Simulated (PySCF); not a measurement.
Ga(H)(OH)2(SH2) (GaH5O2S), SMILES S.[OH][GaH][OH] (of its parts, which are bonded in the computed structure), neutral, multiplicity 1. Atoms are numbered in the order given.

```xyz
9

Ga     0.7032     0.1494    -0.1763
H      1.8936    -0.7775    -0.5879
O      0.6464     1.3359     1.2002
H      1.3707     1.2036     1.8379
O     -0.5297     0.7360    -1.4487
H     -0.7649     1.6706    -1.2920
S     -1.3770    -1.3997     0.4190
H     -1.6609    -0.4850     1.3895
H     -1.5393    -0.4246    -0.5996
```
Charge 0, spin multiplicity 1.

Coordinates come from a PBE-D3(BJ)/def2-SVP optimisation. The structure was generated by enumeration; whether it is a known compound was not checked. The values are those of a single conformer.

All values below come from PBE-D3(BJ)/def2-SVP (PySCF).

Frequencies are harmonic and unscaled.

| mode | ν (cm⁻¹) | IR (km/mol) | moving atoms (share of kinetic energy) |
|---|---|---|---|
| 1 | 80 | 2.7 | O 53 %, S 22 %, Ga 17 %, H 9 % |
| 2 | 100 | 9.2 | S 51 %, O 28 %, H 13 %, Ga 8 % |
| 3 | 178 | 25.9 | O 53 %, Ga 22 %, H 16 %, S 9 % |
| 4 | 192 | 79.1 | O 52 %, Ga 24 %, S 14 %, H 10 % |
| 5 | 274 | 43.8 | H 96 % |
| 6 | 294 | 16.0 | H 92 % |
| 7 | 405 | 10.2 | H 84 %, O 10 % |
| 8 | 431 | 46.3 | H 89 %, O 10 % |
| 9 | 520 | 54.4 | H 92 % |
| 10 | 548 | 114.9 | H 91 % |
| 11 | 596 | 27.4 | O 71 %, H 17 %, Ga 10 % |
| 12 | 651 | 70.9 | O 71 %, H 14 %, Ga 14 % |
| 13 | 703 | 301.3 | H 77 %, O 14 % |
| 14 | 789 | 66.4 | H 91 % |
| 15 | 815 | 125.1 | H 90 % |
| 16 | 1184 | 0.2 | H 97 % |
| 17 | 1960 | 127.7 | H 99 % |
| 18 | 2045 | 450.2 | H 96 % |
| 19 | 2618 | 2.8 | H 97 % |
| 20 | 3717 | 50.0 | H 94 % |
| 21 | 3743 | 40.1 | H 94 % |
